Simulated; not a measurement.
Question: Cn I, 112 electrons, occupied as [Hg] 5f14 6p5.5 6d10 7s2 6f0.5 (fractional occupations, a model configuration). Method: scalar-relativistic Kohn-Sham, LDA (Slater exchange, Perdew-Zunger correlation), spin-polarised, spherical densities, point nucleus; open shells are filled with parallel spins first (spin-orbit coupling, left out, can overturn this in heavy ions); computed with a radial shooting solver on a logarithmic mesh with Libxc functionals. Some entries of the table are withheld. Estimate them.

orbital,occ.,eigenvalue (eV),<1/r> (bohr^-1),<r> (bohr)
1s up,1,-193659.2,192.4,0.009719
1s down,1,-193659.2,192.4,0.009719
2s up,1,-39443.32,45.19,0.04091
2s down,1,-39443.29,45.19,0.04091
2p up,3,-29379.95,31.37,0.04157
2p down,3,-29379.91,31.37,0.04157
3s up,1,-10560.63,15.99,0.1070
3s down,1,-10560.60,15.99,0.1070
3p up,3,-7883.039,12.27,0.1173
3p down,3,-7883.009,12.27,0.1173
3d up,5,-6308.844,11.04,0.1083
3d down,5,-6308.815,11.04,0.1083
4s up,1,-3013.762,6.959,0.2285
4s down,1,-3013.721,6.959,0.2285
4p up,3,-2150.160,5.577,0.2579
4p down,3,-2150.118,5.577,0.2579
4d up,5,-1551.689,4.987,0.2664
4d down,5,-1551.644,4.987,0.2664
4f up,7,-995.4979,4.627,0.2529
4f down,7,-995.4560,4.627,0.2528
5s up,1,-782.9825,3.292,0.4508
5s down,1,-782.9062,3.292,0.4508
5p up,3,-495.6253,2.661,0.5246
5p down,3,-495.5460,2.661,0.5246
5d up,5,-277.8022,2.270,0.5923
5d down,5,-277.6990,2.270,0.5922
6s up,1,-144.1229,1.492,0.9208
6s down,1,-143.8129,1.493,0.9205
5f up,7,-78.8284,1.830,0.7091
5f down,7,-78.6611,1.831,0.7087
6p up,3,-67.2231,1.136,1.161
6p down,2.5,-66.8825,1.135,1.161
7s up,1,(1),0.5428,2.347
7s down,1,(2),0.5413,2.352
6d up,5,-13.2609,0.7656,1.696
6d down,5,-13.0519,0.7626,1.703
6f up,0.5,-0.2967,0.04013,26.68
6f down,0,-0.2471,0.03919,27.41

Answer: 
(1) 7s up eigenvalue (eV): -13.8370
(2) 7s down eigenvalue (eV): -13.7807

The run behind this took 0.54 s of wall time on one thread (processor not recorded).
